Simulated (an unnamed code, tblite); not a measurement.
Removing an electron: InMe3 (C3H9In). The state is a singlet with charge 0. Geometry: r2SCAN-D4/def2-SVP. The unnamed code, gas phase; energy differences of separate SCF runs; the oxidised species was run as a doublet alone.

```xyz
13

In    0.002   -0.005    0.003
C    -1.679    0.429    1.320
H    -2.590   -0.113    1.026
H    -1.894    1.510    1.307
H    -1.426    0.159    2.358
C     1.959    0.862    0.414
H     2.251    1.531   -0.412
H     2.720    0.068    0.476
H     1.971    1.438    1.351
C    -0.278   -1.296   -1.731
H     0.659   -1.462   -2.283
H    -1.015   -0.846   -2.416
H    -0.680   -2.272   -1.414
```

In the def2 sets In takes a core potential; there is no spin–orbit coupling. The xTB rows come from tblite. HOMO above LUMO, or a gap near zero within one spin, warns that the state may not be the lowest or that an electron is smeared out.

Estimate orbital energies and vertical ionisation energies at: GFN1-xTB; GFN2-xTB; r2SCAN-D4/def2-TZVP; PBE0-D4/def2-TZVP.


```json
{"level": "GFN1-xTB", "−HOMO (eV)": "10.52", "vertical IE (eV)": "13.10", "−LUMO (eV)": "5.26", "HOMO–LUMO gap (eV)": "5.26", "remarks": "–"}
{"level": "GFN2-xTB", "−HOMO (eV)": "10.07", "vertical IE (eV)": "12.78", "−LUMO (eV)": "5.82", "HOMO–LUMO gap (eV)": "4.25", "remarks": "–"}
{"level": "r2SCAN-D4/def2-TZVP", "−HOMO (eV)": "6.08", "vertical IE (eV)": "8.71", "−LUMO (eV)": "1.32", "HOMO–LUMO gap (eV)": "4.76", "remarks": "gap within one spin near zero (+1 doublet)"}
{"level": "PBE0-D4/def2-TZVP", "−HOMO (eV)": "7.00", "vertical IE (eV)": "8.89", "−LUMO (eV)": "0.87", "HOMO–LUMO gap (eV)": "6.13", "remarks": "–"}
```

Run but left out: PBE-D4/def2-TZVP (charge +1 doublet: an occupied level 0.31 eV above an empty one).  Raw xTB energy differences between charge states are shifted by several eV; the methods need an empirical correction for them.

Wall time of the runs with 13 atoms in the input: PBE0-D4/def2-TZVP single point in the unnamed code (2 runs), 3.1 to 15 s each on 4 threads; r2SCAN-D4/def2-TZVP single point in the unnamed code (2 runs), 3.9 to 18 s each on 4 threads. They ran on AMD EPYC 7R43. Each time covers all that its run computed. The hosts were shared with other jobs. The unnamed code was a development build.
